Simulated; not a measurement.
Molecular dynamics of Si25H10Cl4

The input (input.yaml):

```yaml
accuracy: low
crystal:
  lattice:
    - [11.518769, 0.0, 0.0]
    - [3.83959, 6.650365, 0.0]
    - [0.0, 0.0, 21.868765]
  atoms:
    - { symbol: H, position: [0.1111111, 0.1666667, 0.0457273] }
    - { symbol: H, position: [0.4444444, 0.1666667, 0.0457273] }
    - { symbol: H, position: [0.7777778, 0.1666667, 0.0457273] }
    - { symbol: H, position: [0.1111111, 0.6666667, 0.0457273] }
    - { symbol: H, position: [0.4444444, 0.6666667, 0.0457273] }
    - { symbol: H, position: [0.7777778, 0.6666667, 0.0457273] }
    - { symbol: Si, position: [0.1111111, 0.1666667, 0.1143183] }
    - { symbol: Si, position: [0.4444444, 0.1666667, 0.1143183] }
    - { symbol: Si, position: [0.7777778, 0.1666667, 0.1143183] }
    - { symbol: Si, position: [0.1111111, 0.6666667, 0.1143183] }
    - { symbol: Si, position: [0.4444444, 0.6666667, 0.1143183] }
    - { symbol: Si, position: [0.7777778, 0.6666667, 0.1143183] }
    - { symbol: Si, position: [-0.1111111, 0.3333333, 0.1501572] }
    - { symbol: Si, position: [0.2222222, 0.3333333, 0.1501572] }
    - { symbol: Si, position: [0.5555556, 0.3333333, 0.1501572] }
    - { symbol: Si, position: [-0.1111111, 0.8333333, 0.1501572] }
    - { symbol: Si, position: [0.2222222, 0.8333333, 0.1501572] }
    - { symbol: Si, position: [0.5555556, 0.8333333, 0.1501572] }
    - { symbol: Si, position: [-0.1111111, 0.3333333, 0.257674] }
    - { symbol: Si, position: [0.2222222, 0.3333333, 0.257674] }
    - { symbol: Si, position: [0.5555556, 0.3333333, 0.257674] }
    - { symbol: Si, position: [-0.1111111, 0.8333333, 0.257674] }
    - { symbol: Si, position: [0.2222222, 0.8333333, 0.257674] }
    - { symbol: Si, position: [0.5555556, 0.8333333, 0.257674] }
    - { symbol: Si, position: [0.0, 0.0, 0.2935129] }
    - { symbol: Si, position: [0.3333333, 0.0, 0.2935129] }
    - { symbol: Si, position: [0.6666667, 0.0, 0.2935129] }
    - { symbol: Si, position: [0.0, 0.5, 0.2935129] }
    - { symbol: Si, position: [0.3333333, 0.5, 0.2935129] }
    - { symbol: Si, position: [0.6666667, 0.5, 0.2935129] }
    - { symbol: H, position: [0.6666667, 0.0, 0.3598175] }
    - { symbol: H, position: [0.0, 0.5, 0.3598175] }
    - { symbol: H, position: [0.3333333, 0.5, 0.3598175] }
    - { symbol: H, position: [0.6666667, 0.5, 0.3598175] }
    - { symbol: Si, position: [0.0055276, 0.5011914, 0.5403234] }
    - { symbol: Cl, position: [-0.092747, 0.7875794, 0.5095645] }
    - { symbol: Cl, position: [-0.0870604, 0.3539348, 0.5095645] }
    - { symbol: Cl, position: [0.1962859, 0.3623637, 0.5095645] }
    - { symbol: Cl, position: [0.0055276, 0.5011914, 0.6326926] }
basis:
  ecutwfc: 420.0
kpoints:
  mp_grid: { grid: [1, 2, 1] }
hamiltonian:
  xc: pbesol
  pseudopotentials: { kind: paw, paw: { folder: soft_1 } }
scf:
  occupations: { method: fermi_dirac, width: 0.05 }
  lower_state_search: "off"
md:
  timestep: 0.5
  n_steps: 310
  ensemble: nve
  initial_velocities: zero
  seed: 834625
  initial_site_velocities:
    - { site: 34, velocity: [0.0, 0.0, -0.006741] }
    - { site: 35, velocity: [0.0, 0.0, -0.006741] }
    - { site: 36, velocity: [0.0, 0.0, -0.006741] }
    - { site: 37, velocity: [0.0, 0.0, -0.006741] }
    - { site: 38, velocity: [0.0, 0.0, -0.006741] }
  constraints: [{ sites: [0, 1, 2, 3, 4, 5, 6, 7, 8, 9, 10, 11] }]
```

Run as:

```bash
$ dft run input.yaml --threads 2 --pin off --max-ram 5120MiB --backend cpu --events-out ev --progress --plain --runs-dir out
```

It starts from an unrelaxed structure (largest force component 1.21 eV/Å).

Output, in part (step lines):

```
md step     0: t =     0.00 fs  T =   114.6 K  F+E_penalty+E_count = -19936.73952206 eV  E_kin = 0.400048 eV  conserved = -19936.33947379 eV  (17 SCF iters)
md step     1: t =     0.50 fs  T =   116.1 K  F+E_penalty+E_count = -19936.74459051 eV  E_kin = 0.405055 eV  conserved = -19936.33953528 eV  (5 SCF iters)
md step     2: t =     1.00 fs  T =   120.0 K  F+E_penalty+E_count = -19936.75865867 eV  E_kin = 0.418954 eV  conserved = -19936.33970464 eV  (7 SCF iters)
md step     3: t =     1.50 fs  T =   125.8 K  F+E_penalty+E_count = -19936.77905260 eV  E_kin = 0.439111 eV  conserved = -19936.33994124 eV  (8 SCF iters)
md step     4: t =     2.00 fs  T =   132.3 K  F+E_penalty+E_count = -19936.80201722 eV  E_kin = 0.461825 eV  conserved = -19936.34019203 eV  (9 SCF iters)
md step     5: t =     2.50 fs  T =   138.4 K  F+E_penalty+E_count = -19936.82353830 eV  E_kin = 0.483132 eV  conserved = -19936.34040639 eV  (3 SCF iters)
md step     6: t =     3.00 fs  T =   143.1 K  F+E_penalty+E_count = -19936.84013438 eV  E_kin = 0.499587 eV  conserved = -19936.34054783 eV  (3 SCF iters)
md step     7: t =     3.50 fs  T =   145.8 K  F+E_penalty+E_count = -19936.84943535 eV  E_kin = 0.508836 eV  conserved = -19936.34059979 eV  (3 SCF iters)
[... lines left out ...]
```

The steps, from the saved trajectory:

```json
{"time (fs)": "0", "T (K)": "115", "potential energy less start (eV)": "0.000", "conserved less start (meV/atom)": "0.00"}
{"time (fs)": "5", "T (K)": "140", "potential energy less start (eV)": "-0.091", "conserved less start (meV/atom)": "-0.02"}
{"time (fs)": "10", "T (K)": "135", "potential energy less start (eV)": "-0.071", "conserved less start (meV/atom)": "-0.01"}
{"time (fs)": "15", "T (K)": "131", "potential energy less start (eV)": "-0.056", "conserved less start (meV/atom)": "-0.01"}
{"time (fs)": "20", "T (K)": "161", "potential energy less start (eV)": "-0.161", "conserved less start (meV/atom)": "-0.03"}
{"time (fs)": "25", "T (K)": "138", "potential energy less start (eV)": "-0.081", "conserved less start (meV/atom)": "-0.01"}
{"time (fs)": "30", "T (K)": "150", "potential energy less start (eV)": "-0.124", "conserved less start (meV/atom)": "-0.02"}
{"time (fs)": "35", "T (K)": "163", "potential energy less start (eV)": "-0.171", "conserved less start (meV/atom)": "-0.03"}
{"time (fs)": "40", "T (K)": "136", "potential energy less start (eV)": "-0.075", "conserved less start (meV/atom)": "0.00"}
{"time (fs)": "45", "T (K)": "165", "potential energy less start (eV)": "-0.178", "conserved less start (meV/atom)": "-0.03"}
{"time (fs)": "50", "T (K)": "162", "potential energy less start (eV)": "-0.168", "conserved less start (meV/atom)": "-0.02"}
{"time (fs)": "55", "T (K)": "150", "potential energy less start (eV)": "-0.125", "conserved less start (meV/atom)": "-0.01"}
{"time (fs)": "60", "T (K)": "181", "potential energy less start (eV)": "-0.235", "conserved less start (meV/atom)": "-0.03"}
{"time (fs)": "65", "T (K)": "160", "potential energy less start (eV)": "-0.158", "conserved less start (meV/atom)": "-0.01"}
{"time (fs)": "70", "T (K)": "162", "potential energy less start (eV)": "-0.167", "conserved less start (meV/atom)": "-0.01"}
{"time (fs)": "75", "T (K)": "177", "potential energy less start (eV)": "-0.219", "conserved less start (meV/atom)": "-0.02"}
{"time (fs)": "80", "T (K)": "150", "potential energy less start (eV)": "-0.122", "conserved less start (meV/atom)": "0.00"}
{"time (fs)": "85", "T (K)": "168", "potential energy less start (eV)": "-0.189", "conserved less start (meV/atom)": "-0.02"}
{"time (fs)": "90", "T (K)": "164", "potential energy less start (eV)": "-0.174", "conserved less start (meV/atom)": "-0.02"}
{"time (fs)": "95", "T (K)": "146", "potential energy less start (eV)": "-0.109", "conserved less start (meV/atom)": "0.00"}
{"time (fs)": "100", "T (K)": "169", "potential energy less start (eV)": "-0.191", "conserved less start (meV/atom)": "-0.03"}
{"time (fs)": "105", "T (K)": "145", "potential energy less start (eV)": "-0.108", "conserved less start (meV/atom)": "-0.01"}
{"time (fs)": "110", "T (K)": "144", "potential energy less start (eV)": "-0.104", "conserved less start (meV/atom)": "-0.01"}
{"time (fs)": "115", "T (K)": "163", "potential energy less start (eV)": "-0.169", "conserved less start (meV/atom)": "-0.03"}
{"time (fs)": "120", "T (K)": "134", "potential energy less start (eV)": "-0.066", "conserved less start (meV/atom)": "0.00"}
{"time (fs)": "125", "T (K)": "153", "potential energy less start (eV)": "-0.134", "conserved less start (meV/atom)": "-0.02"}
{"time (fs)": "130", "T (K)": "156", "potential energy less start (eV)": "-0.147", "conserved less start (meV/atom)": "-0.03"}
{"time (fs)": "135", "T (K)": "130", "potential energy less start (eV)": "-0.052", "conserved less start (meV/atom)": "0.00"}
{"time (fs)": "140", "T (K)": "156", "potential energy less start (eV)": "-0.144", "conserved less start (meV/atom)": "-0.03"}
{"time (fs)": "145", "T (K)": "140", "potential energy less start (eV)": "-0.089", "conserved less start (meV/atom)": "-0.02"}
{"time (fs)": "150", "T (K)": "127", "potential energy less start (eV)": "-0.045", "conserved less start (meV/atom)": "-0.01"}
{"time (fs)": "155", "T (K)": "151", "potential energy less start (eV)": "-0.130", "conserved less start (meV/atom)": "-0.03"}
```

The run went to its last step. The conserved energy stayed within 0.03 meV per atom of its start (net change -0.028 meV per atom), so the integration is sound. A run of 0.15 ps of so small a system gives no equilibrium averages. Limits of this set-up: coarse k mesh, slab without dipole correction, no dispersion correction for a molecule that may bind weakly, PAW files made for another functional, low accuracy level.

Mean squared displacements from the first frame to the last: H 0.00 Å², Si 0.07 Å², Cl 1.12 Å².

Last frame:

```xyz
39
Lattice="11.5188 0.0000 0.0000 3.8396 6.6504 0.0000 0.0000 0.0000 21.8688" Properties=species:S:1:pos:R:3
H 1.920 1.108 1.000
H 5.759 1.108 1.000
H 9.599 1.108 1.000
H 3.840 4.434 1.000
H 7.679 4.434 1.000
H 11.519 4.434 1.000
Si 1.920 1.108 2.500
Si 5.759 1.108 2.500
Si 9.599 1.108 2.500
Si 3.840 4.434 2.500
Si 7.679 4.434 2.500
Si 11.519 4.434 2.500
Si -0.004 2.218 3.236
Si 3.841 2.218 3.238
Si 7.677 2.218 3.244
Si 1.918 5.540 3.225
Si 5.761 5.551 3.256
Si 9.598 5.537 3.211
Si -0.025 2.225 5.543
Si 3.813 2.237 5.545
Si 7.661 2.215 5.569
Si 1.885 5.512 5.536
Si 5.744 5.489 5.567
Si 9.610 5.514 5.515
Si -0.019 -0.018 5.974
Si 3.825 -0.014 5.944
Si 7.660 -0.004 6.289
Si 1.890 3.307 6.285
Si 5.733 3.295 6.330
Si 9.579 3.320 6.294
H 7.648 -0.050 7.806
H 1.903 3.307 7.781
H 5.724 3.310 7.840
H 9.600 3.345 7.813
Si 1.987 3.333 10.757
Cl 1.956 5.242 10.087
Cl 0.350 2.349 10.091
Cl 3.654 2.406 10.086
Cl 1.988 3.333 12.777
```

Time of the run: 43 min on 2 threads of Arm Neoverse V2 (shared host), peak memory 2.5 GiB.
